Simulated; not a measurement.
Input (CCSD(T)/aug-cc-pVTZ):

Input:
```yaml
crystal:
  periodic: [false, false, false]
  atoms:
    - {symbol: N, position_ang: [-0.00000000, 0.00000000, -0.00000000]}
    - {symbol: H, position_ang: [1.02518092, -0.02305353, -0.01265764]}
    - {symbol: H, position_ang: [-0.49240386, 0.89923605, 0.02450653]}
    - {symbol: H, position_ang: [-0.53277706, -0.87618252, -0.01184889]}
basis:
  gaussian:
    orbitals: aug-cc-pVTZ
total_charge: 1
magnetization: {spin_polarized: true, initial_magnetization: 1}
correlation: {method: ccsd_t, electrons: outside_noble_gas}
```

Output:

```
Functional definition: HF
integrals: 0.26 GiB planned
645 factors; integrals over basis functions are off by at most 1.0e-3 eV
mean field: 0.21 GiB planned
mean field evaluation 1: about -1518.8192 eV, gradient 2.6e1 eV
mean field evaluation 2: about -1518.8193 eV, gradient 2.6e1 eV
mean field evaluation 4: about -1521.1911 eV, gradient 1.3e0 eV
mean field evaluation 8: about -1521.2084 eV, gradient 3.4e-4 eV
mean field evaluation 16: about -1521.2081 eV, gradient 1.6e-1 eV
mean field -1521.20843795 eV, -55.9033789825 hartree, gradient 2.0e-6 eV, S^2 0.761384; 0 other end points of the search recorded, 0 dependent functions left out
1 core orbitals not correlated
reference -1521.20843795 eV, -55.9033789825 hartree; 4, 3 occupied and 110, 111 virtual orbitals, 645 factors
second order -4.91466625 eV of doubles, -0.00000000 eV of singles
coupled cluster: 0.65 GiB planned
cycle   1  -5.27646253 eV  change   -3.6e-1 eV  update   3.5e-2
cycle   2  -5.41245888 eV  change   -1.4e-1 eV  update   1.3e-2
cycle   3  -5.42428205 eV  change   -1.2e-2 eV  update   4.5e-3
cycle   4  -5.42537871 eV  change   -1.1e-3 eV  update   1.8e-3
cycle   5  -5.42581377 eV  change   -4.4e-4 eV  update   5.3e-4
cycle   6  -5.42591439 eV  change   -1.0e-4 eV  update   1.4e-4
cycle   7  -5.42593589 eV  change   -2.2e-5 eV  update   4.3e-5
cycle   8  -5.42593855 eV  change   -2.7e-6 eV  update   9.9e-6
cycle   9  -5.42593813 eV  change    4.2e-7 eV  update   2.3e-6
perturbative correction -0.13260391 eV, -0.0048731039 hartree
Total energy: -1526.76697999 eV, -56.1076516350 hartree
```
